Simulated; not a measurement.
Reactions of C$_{3}$H$_{3}$F$_{3}$, SMILES `FC=CC(F)F`.

Computed with an electronic-structure code on PBE0-D4/def2-TZVP structures; ΔE is electronic, products minus reactants. CCSD(T)/CBS is the MP2 limit (def2-TZVPP, def2-QZVPP) plus CCSD(T) − MP2 in def2-TZVPP, frozen cores. This one scheme is used for every species. Double bonds are as drawn, so ΔE can hold a change between cis and trans. DFT in def2-TZVPP. Each species was taken in one conformer, which may not be the lowest.

```tsv
reaction	ωB97X-V (kJ/mol)
`F/C=C/C(F)F` + `OC(F)(F)F` → `FC(F)OC(F)(F)F` + `C=CF`	23
`F/C=C/C(F)F` + HCl → `FC(F)Cl` + `C=CF`	30
`F/C=C/C(F)F` + `C#N` → `N#C/C=C/F` + `FCF`	-15
`F/C=C/C(F)F` + CH₃OH → `CO/C=C/F` + `FCF`	42
```

Task: Give the CCSD(T)/CBS values in the same order. (An estimate is asked.)

Result: the program gave: 28, 33, -13, 46 kJ/mol.

Largest T1 diagnostic: 0.014, for `C#N`.

Wall times of runs on species here: PBE0-D4/def2-TZVP vibrational analysis (9 runs), 1.5 to 81 s each. They ran on 2 to 4 threads of AMD EPYC 9R45 or Arm Neoverse V2 (where recorded). Some shared hosts; development build.
